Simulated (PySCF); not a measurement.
m-diethylbenzene, C10H14.
Numbering: `[CH3:1][CH2:2][c:3]1[cH:4][cH:5][cH:6][c:7]([CH2:8][CH3:9])[cH:10]1`

Cartesian coordinates in Å at the PBE0-D3(BJ)/def2-SVP level; atoms count from 1:
```
atom  x, y, z in Å
C1    -3.4061   -0.5089   -0.7024
C2    -2.5139   -0.7549    0.5116
C3    -1.2427    0.0512    0.4678
C4    -1.1835    1.3349    1.0214
C5    -0.0197    2.0941    0.9255
C6     1.1004    1.5803    0.2760
C7     1.0717    0.2997   -0.2866
C8     2.2945   -0.2884   -0.9395
C9     3.1481   -1.0975    0.0337
C10   -0.1070   -0.4454   -0.1793
H11   -2.8812   -0.7649   -1.6356
H12   -4.3260   -1.1118   -0.6524
H13   -3.6965    0.5509   -0.7697
H14   -2.2649   -1.8268    0.5742
H15   -3.0693   -0.5113    1.4319
H16   -2.0606    1.7418    1.5328
H17    0.0152    3.0957    1.3617
H18    2.0123    2.1798    0.2029
H19    1.9872   -0.9306   -1.7811
H20    2.9009    0.5228   -1.3740
H21    4.0329   -1.5214   -0.4661
H22    2.5713   -1.9289    0.4674
H23    3.4960   -0.4695    0.8682
H24   -0.1423   -1.4491   -0.6167
```

Definitions: NICS(0) = −σiso at the ring centroid; NICS(1) = −σiso and NICS(1)zz = −σzz at ±1 Å along the ring normal z. Level: GIAO B3LYP/pcSseg-1 (PySCF, non-relativistic, gas phase) on the PBE0-D3(BJ)/def2-SVP geometry, one conformer.

Ring bond lengths (Å): C3–C4 1.399, C4–C5 1.393, C5–C6 1.393, C6–C7 1.399, C7–C10 1.399, C10–C3 1.398.

Problem. What do the NICS probes read (ppm)?

Solution. 
```tsv
ring	type	NICS(0)	NICS(1), two faces	NICS(1)zz, two faces	rms pucker (Å)	centre to ring atoms, mean (Å)
C3–C4–C5–C6–C7–C10	6-membered carbocycle; formal bonds all aromatic	-8.8	-11.1 / -11.1	-27.1 / -27.1	0.00	1.40
```

Problem. What do they say, and how far can they be read as aromaticity?

Solution. 
- C3–C4–C5–C6–C7–C10: mean NICS(1)zz -27.1 ppm, shielded, aromatic by this magnetic criterion (flat ring, no four-coordinate atom).

Problem. What does the geometric index give? HOMA = 1 − mean of α(R − Ropt)² over the ring bonds, with Krygowski's 1993 parameters (CC: Ropt 1.388 Å, α 257.7 Å⁻²).

Solution. 
- C3–C4–C5–C6–C7–C10: HOMA 0.98 = 1 − EN − GEO, with mean bond length 1.397 Å, EN = α(Ropt − mean)² = 0.020 and GEO = α × variance = 0.002. The geometric and the magnetic index point the same way.

Problem. At the second NICS(1) probe listed for ring C3–C4–C5–C6–C7–C10, 1 Å off the ring, how large is the induced field along the normal in 11.7 T applied along it?

Solution. NICSzz × B0 = -27.1 ppm × 11.7 T = -317 μT, against the applied field.

Problem. List the ring angles.

Solution. 
- C3–C4–C5–C6–C7–C10: C3 118.3°, C4 120.5°, C5 120.2°, C6 120.6°, C7 118.3°, C10 122.1°; sum 720.0° against 720° for a flat convex ring.

Problem. How shielded are the nuclei of the rings and their hydrogens (means over atoms taken as equivalent)?

Solution. 
```
   atoms                  environment  σ isotropic (ppm)  principal values of the symmetric part, first atom (ppm)
 C3 (×2)  substituted aromatic carbon               26.9                                       -70.4, -15.2, 166.3
 C4 (×2)           aromatic CH carbon               47.6                                        -56.6, 42.3, 156.9
      C5           aromatic CH carbon               44.6                                        -66.5, 34.5, 165.7
     C10           aromatic CH carbon               44.7                                        -55.3, 44.8, 144.7
H16 (×2)            aromatic hydrogen              24.38                                          20.9, 23.6, 28.6
     H17            aromatic hydrogen              24.16                                          20.7, 24.8, 26.9
     H24            aromatic hydrogen              24.37                                          20.5, 21.7, 30.8
```

Problem. How do the values depend on the level or the medium?

Solution. 
```csv
level,"NICS(0), C3–C4–C5–C6–C7–C10","mean NICS(1)zz, C3–C4–C5–C6–C7–C10"
"B3LYP/pcSseg-1, gas",-8.8,-27.1
"PBE0/pcSseg-1, gas",-8.8,-27.5
```

The geometry is the same throughout.

Wall time of the runs with 24 atoms in the input: B3LYP/pcSseg-1 NMR shielding, 69 s; PBE0/pcSseg-1 NMR shielding, 71 s. They ran on one thread (processor not recorded). Each time covers all that its run computed.
